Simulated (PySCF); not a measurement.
Structure problem from calculated spectra and properties.

Formula: C6H10NPS.

* Polarisability: 122.8 au [wB97X-D/def2-SVPD]
* UV, strongest line: among the 10 lowest singlet transitions: S9 at 6.38 eV (194 nm, f = 0.191) [TDDFT wB97X-D/def2-SVPD]
* NMR, other nuclei: isotropic shieldings of nuclei other than C and H, by class: 234 (1 N), 119 (1 P), 261 (1 S) ppm [GIAO HF/pcSseg-1]
* Triplet: lowest triplet excitation (Tamm–Dancoff): 3.09 eV [TDA wB97X-D/def2-SVPD]
* Dipole: 1.65 D [wB97X-D/def2-SVPD]
* Rotational structure: rotational constants A, B, C: 1.784, 1.056, 0.724 GHz [PBE0-D3(BJ)/def2-SVP]
* 13C NMR: chemical shifts (computed TMS as zero) by class: 182.9 (1 C), 180.2 (1 C), 150.0 (1 C), 42.6 (2 C), 14.5 (1 C) ppm [GIAO HF/pcSseg-1]

Gas-phase values; electronic properties from PySCF, density fitting. Levels stand in brackets. Isolated species at its PBE0-D3(BJ)/def2-SVP geometry, gas phase. NMR classes are plain means over equivalent atoms (diastereotopic ones count apart unless rotation or inversion swaps them), as if these changed places fast.

Q: What is the compound? Reason from the data.

A: Numbering: `[CH3:1][c:2]1[s:3][cH:4][p:5][c:6]1[N:7]([CH3:8])[CH3:9]`. 6 carbons fall into 5 classes; from least to most shielded: aromatic CH next to a ring sulfur [C4] (182.9 ppm), aromatic carbon bearing nitrogen [C6] (180.2 ppm), substituted aromatic carbon [C2] (150.0 ppm), N-methyl carbon [C8/C9] (42.6 ppm, 2 C), benzylic-type carbon [C1] (14.5 ppm). The other shieldings belong to: 234 ppm, aniline-type nitrogen [N7]; 119 ppm, phosphorus bonded to 2 C [P5]; 261 ppm, thiophene-type sulfur [S3]. The optimised geometry has point group C1 and is an asymmetric top. Structure: `Cc1scpc1N(C)C`. The assignments are read from this structure; whether some other isomer fits the data as well wasn't checked.

Shape of the structure used: `[CH3:1][c:2]1[s:3][cH:4][p:5][c:6]1[N:7]([CH3:8])[CH3:9]`: P5–C6–N7–C8 27°.

Wall time of the runs with 19 atoms in the input: HF/pcSseg-1 NMR shielding, 19 s; PBE0-D3(BJ)/def2-SVP geometry optimisation, 94 s; TDDFT wB97X-D/def2-SVPD, 4.1 min. They ran on one thread of Arm Neoverse V2. The times give a sense of scale, and aren't a controlled comparison. The hosts were shared, so the times are rough.
